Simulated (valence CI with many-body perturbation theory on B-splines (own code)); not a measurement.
Results of a calculation; reference values are marked as such.
**Pa XLIII: magnetic and hyperfine properties of the levels**

Method: relativistic CI+MBPT: three valence electrons over a frozen Dirac-Fock core [Kr] 4d10, a basis of 7 s, 7 p, 7 d, 7 f, 4 g, 2 h functions for each j, with the one-electron correlation potential Σ1, the two-electron term Σ2, the three-electron term Σ3, Breit, model QED; selected CI, second order for the rest (own B-spline code, finite nucleus).

The last digits are not significant, and no measured levels were compared; by estimate large intervals hold to a few tenths of a per cent, small ones and those within an open d or f shell to about a per cent. Only levels of the ground parity were solved; by the run's estimate the other parity begins above the list, which can be wrong where configurations are misplaced.

A/g_I is the dipole constant over the nuclear g factor μ/I (μ in nuclear magnetons, uniformly magnetised nucleus), B/Q the quadrupole constant per barn. Both hold the static response of the core; the bare values leave it out. Large factors of s and p1/2 electrons are usually good to 5 to 10 %; those of open d and f shells near neutrality can be off by tens of per cent, and small factors of p3/2, d and f electrons come from cancelling terms and can be off by a factor of two or in sign, in half-filled shells by more. B is blank for J = 1/2, where it vanishes, and for nearly pure S terms. Energies count from the lowest level.

Levels are named by their leading jj configuration (3d3/2^4 stands for four electrons in 3d with j = 3/2), which in mixed levels can hold well under half, so a name can repeat and another be missing. Letters in brackets count levels of one name in rising energy.

| Level | E (eV) | g | A/g_I (MHz) | A/g_I bare | B/Q (MHz/b) | B/Q bare |
| --- | --- | --- | --- | --- | --- | --- |
| (4f5/2^3) J=9/2 | 0.000 | 0.799 | 12000 | 11800 | 1930 | 1780 |
| (4f5/2^3) J=3/2 | 6.951 | 0.772 | 12300 | 11900 | -991 | -910 |
| (4f5/2^3) J=5/2 | 11.217 | 0.785 | 12000 | 11700 | 1700 | 1570 |
| (4f5/2^2 4f7/2) J=11/2 [a] | 11.826 | 0.974 | 8960 | 9070 | 4190 | 3790 |
| (4f5/2^2 4f7/2) J=9/2 [a] | 15.699 | 0.998 | 8930 | 9150 | -4170 | -3840 |
| (4f5/2^2 4f7/2) J=13/2 | 17.553 | 1.023 | 8470 | 8750 | 11400 | 10300 |
| (4f5/2^2 4f7/2) J=5/2 [a] | 18.141 | 0.976 | 8600 | 8680 | -8210 | -7540 |
| (4f5/2^2 4f7/2) J=3/2 [a] | 18.379 | 1.319 | 3460 | 4450 | -4080 | -3810 |
| (4f5/2^2 4f7/2) J=7/2 [a] | 18.538 | 0.999 | 8800 | 9010 | -9190 | -8430 |
| (4f5/2^2 4f7/2) J=15/2 | 20.997 | 1.047 | 8300 | 8660 | 19700 | 17900 |
| (4f5/2^2 4f7/2) J=7/2 [b] | 21.410 | 1.059 | 7190 | 7480 | 4640 | 4180 |
| (4f5/2^2 4f7/2) J=1/2 | 23.817 | 0.262 | 25100 | 23800 |  |  |
| (4f5/2^2 4f7/2) J=3/2 [b] | 23.963 | 1.061 | 8150 | 8540 | 2870 | 2680 |
| (4f5/2^2 4f7/2) J=11/2 [b] | 24.020 | 1.052 | 7790 | 8120 | 7370 | 6590 |
| (4f5/2^2 4f7/2) J=5/2 [b] | 24.021 | 1.114 | 7100 | 7620 | 8100 | 7460 |
| (4f5/2^2 4f7/2) J=9/2 [b] | 25.649 | 1.105 | 6850 | 7310 | 7430 | 6700 |
| (4f5/2 4f7/2^2) J=13/2 [a] | 27.167 | 1.023 | 7620 | 7810 | 10900 | 9940 |
| (4f5/2 4f7/2^2) J=9/2 [a] | 30.442 | 1.071 | 7500 | 7880 | -5810 | -5280 |
| (4f5/2 4f7/2^2) J=15/2 | 31.110 | 1.070 | 7190 | 7530 | 17100 | 15500 |
| (4f5/2 4f7/2^2) J=7/2 [a] | 31.231 | 1.067 | 6820 | 7110 | -7800 | -7130 |
| (4f5/2 4f7/2^2) J=11/2 [a] | 31.619 | 1.076 | 6730 | 7040 | 2670 | 2340 |
| (4f5/2 4f7/2^2) J=3/2 [a] | 32.612 | 1.256 | 2760 | 3420 | -1490 | -1310 |
| (4f5/2 4f7/2^2) J=5/2 [a] | 34.580 | 1.176 | 5230 | 5810 | -9330 | -8550 |
| (4f5/2^2 4f7/2) J=7/2 [c] | 35.036 | 1.309 | 3870 | 4880 | 15500 | 14100 |
| (4f5/2 4f7/2^2) J=9/2 [b] | 35.288 | 1.063 | 6650 | 6900 | 7050 | 6430 |
| (4f5/2 4f7/2^2) J=11/2 [b] | 36.272 | 1.104 | 6950 | 7400 | 2340 | 2100 |
| (4f5/2 4f7/2^2) J=1/2 | 36.442 | 0.389 | 20400 | 19200 |  |  |
| (4f5/2 4f7/2^2) J=13/2 [b] | 37.321 | 1.054 | 7630 | 7960 | 11200 | 10300 |
| (4f5/2 4f7/2^2) J=17/2 | 38.165 | 1.053 | 7490 | 7790 | 30300 | 27600 |
| (4f5/2 4f7/2^2) J=3/2 [b] | 38.374 | 1.005 | 8500 | 8690 | 7880 | 7150 |
| (4f5/2 4f7/2^2) J=5/2 [b] | 39.882 | 0.993 | 9370 | 9610 | -518 | -416 |
| (4f5/2 4f7/2^2) J=9/2 [c] | 43.324 | 1.115 | 6580 | 7050 | 79.6 | 96.6 |
| (4f7/2^3) J=15/2 | 43.580 | 1.073 | 6360 | 6620 | 15900 | 14500 |
| (4f5/2 4f7/2^2) J=7/2 [b] | 43.917 | 1.054 | 5460 | 5560 | 23000 | 21000 |
| (4f5/2 4f7/2^2) J=7/2 [c] | 45.930 | 1.080 | 7860 | 8320 | 5240 | 4790 |
| (4f7/2^3) J=9/2 | 47.296 | 1.080 | 6840 | 7180 | 117 | 182 |
| (4f7/2^3) J=11/2 | 48.878 | 1.108 | 6070 | 6450 | 3140 | 2890 |
| (4f7/2^3) J=3/2 | 48.878 | 1.087 | 6150 | 6450 | -9540 | -8660 |
| (4f7/2^3) J=5/2 | 50.818 | 1.106 | 7410 | 7920 | 14700 | 13400 |
| (4f5/2 4f7/2^2) J=5/2 [c] | 61.084 | 0.895 | 9630 | 9480 | 20500 | 18700 |

Problem. Take the isotope of mass number 231, with I = 3/2, μ = 1.99 μN and Q = -1.72 b. What is the hyperfine structure of (4f5/2^3) J=9/2?

Solution. From the table A = 16000 MHz, B = -3310 MHz. Shifts from the centre of gravity in MHz: F = 3: -134000, F = 4: -67300, F = 5: 13400, F = 6: 107000.

The run behind this took 89 s (wall time) on one thread of Arm Neoverse N1. The host was shared, so the time is rough.
